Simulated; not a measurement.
C₈H₁₈O₃S, SMILES `CCCCOS(=O)OCCCC`, charge 0, multiplicity 1.

**Question.** Give a relaxed structure at PBE0-D4/def2-TZVP (the Gaussian-basis code of the program). (Best estimate.)

**Answer.** The calculation gave: 
```xyz
30

C    -1.259   -2.685   -2.930
C    -2.239   -1.580   -2.565
C    -2.123   -1.059   -1.136
C    -0.994   -0.088   -0.883
O     0.265   -0.759   -1.005
S     1.529    0.205   -1.358
O     2.615   -0.735   -1.498
O     1.684    0.972    0.049
C     2.111    0.200    1.190
C     2.143    1.089    2.410
C     0.787    1.556    2.929
C     0.151    2.693    2.143
H    -1.370   -3.538   -2.255
H    -0.224   -2.353   -2.866
H    -1.442   -3.042   -3.946
H    -2.131   -0.740   -3.261
H    -3.258   -1.954   -2.707
H    -2.036   -1.896   -0.434
H    -3.043   -0.527   -0.868
H    -1.036    0.743   -1.600
H    -1.068    0.335    0.124
H     1.418   -0.635    1.331
H     3.100   -0.209    0.975
H     2.642    0.505    3.192
H     2.790    1.950    2.210
H     0.911    1.877    3.968
H     0.104    0.698    2.963
H    -0.790    3.005    2.602
H     0.812    3.564    2.118
H    -0.051    2.411    1.109
```
This is one stationary point; other conformers may exist.

Wall-clock time of a run on this molecule (30 atoms): PBE0-D4/def2-TZVP relaxation, 82 s. It ran on one NVIDIA H100 GPU, with 11 threads of AMD EPYC 7R13. The host was shared, and the program was a development build.
